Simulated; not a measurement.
Total energies of Au(NCMe)Cl (C2H3AuClN) from the program at r2SCAN-D4/def2-TZVPD, gas phase (1 Eh = 27.2114 eV = 2625.5 kJ/mol). The reference geometry is relaxed at PBE0-D4/def2-SVP.

Cartesian coordinates in Å:
```
Au -1.672 1.359 -1.774
N -0.475 0.397 -0.519
C 0.212 -0.166 0.216
C 1.075 -0.872 1.138
H 0.579 -1.789 1.488
H 1.299 -0.233 2.005
H 2.017 -1.142 0.639
Cl -3.035 2.447 -3.193
```

| state | geometry | energy (Eh) |
| --- | --- | --- |
| charge 0 singlet | reference | -728.78456 |
| charge -1 doublet | reference | -728.77476 |
| free Au atom (doublet) | – | -135.75896 |
| free N atom (quartet) | – | -54.58108 |
| free C atom (triplet) | – | -37.83299 |
| free H atom (doublet) | – | -0.49993 |
| free Cl atom (doublet) | – | -460.11735 |

In the def2 sets Au takes a core potential; there is no spin–orbit coupling.

Q: Work out the vertical electron affinity, to the doublet.

A: E(charge 0 singlet) − E(charge -1 doublet) = -728.78456 − (-728.77476) = -0.00980 Eh = -0.27 eV; negative, so the extra electron isn't bound.

Q: What is the binding energy per atom against free atoms?

A: Atoms: 1 × (-135.75896) + 1 × (-54.58108) + 2 × (-37.83299) + 3 × (-0.49993) + 1 × (-460.11735) = -727.62316 Eh. Binding: -727.62316 − (-728.78456) = 1.16140 Eh = 31.60 eV, or 3.95 eV for each of 8 atoms (no zero-point energy, no counterpoise term).

At r2SCAN-D4/def2-TZVPD the highest occupied level of the charge -1 doublet lies above zero (up to 1.69 eV). By energy differences it is unbound by 0.27 eV (vertical, to the charge 0 singlet, at r2SCAN-D4/def2-TZVPD) and held by the finite basis.

Of two timed runs behind this (r2SCAN-D4/def2-TZVPD single point; inputs of 8 atoms), the shorter took 3.9 s of wall time and the longer 45 s, on 4 threads of Arm Neoverse V2. Launch command: `dft run in.yaml --threads 4 --pin off --events-out ev --progress --plain --max-ram 3916MiB`. The hosts were shared, so the times are rough. The program was a development build.
